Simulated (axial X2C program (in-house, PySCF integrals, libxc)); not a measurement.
# Photoelectron levels of DsN⁻ by EOM-IP-CCSD

Computed with an in-house all-electron X2C program for linear molecules (integrals from PySCF): two-component X2C with atomic mean-field Coulomb and Gaunt terms, Gaussian nuclei, basis Ds dyall-acv3z, N dyall-av3z with contracted cores.

R = 1.709 Å (near the PBE0 minimum at charge -1 of the determinant lowest at the starting distance; the state shown can have its own minimum elsewhere).

Vertical detachment energies of DsN⁻ to the states of DsN:

```json
{"Ω of DsN": "1/2", "vertical detachment energy (eV)": "2.257", "above lowest (cm⁻¹)": "0", "ionised spinor": "27% Ds pπ, 24% N pπ, 18% Ds dπ", "one-hole weight": "0.94"}
{"Ω of DsN": "5/2", "vertical detachment energy (eV)": "3.224", "above lowest (cm⁻¹)": "7801", "ionised spinor": "97% Ds dδ", "one-hole weight": "0.93"}
```

This point took 35 s on 1 thread of Arm Neoverse V1, with other jobs on the host.

Reference electrons by ω block (each with its −ω partner): 1/2: 32, 3/2: 17, 5/2: 8, 7/2: 2. 16 electrons of DsN⁻ correlated (inner shells frozen), 94 natural virtual spinors (a truncated set); levels can be off by some tenths of an eV. Roots sought by Ω: (1/2: 4, 3/2: 3, 5/2: 1); rows need 60 % one-particle weight and stop where some Ω has no more roots. Missing are any skipped roots, higher Ω and states of a further excitation; these come out far too high here and may in truth be low or lowest. T1 of the reference 0.028 (Lee–Taylor). Number of frozen shells: Ds 6 s, 5 p, 3 d, 2 f; N 1 s. Large amplitudes in the reference (orbital relaxation or multireference character) lower the reliability.
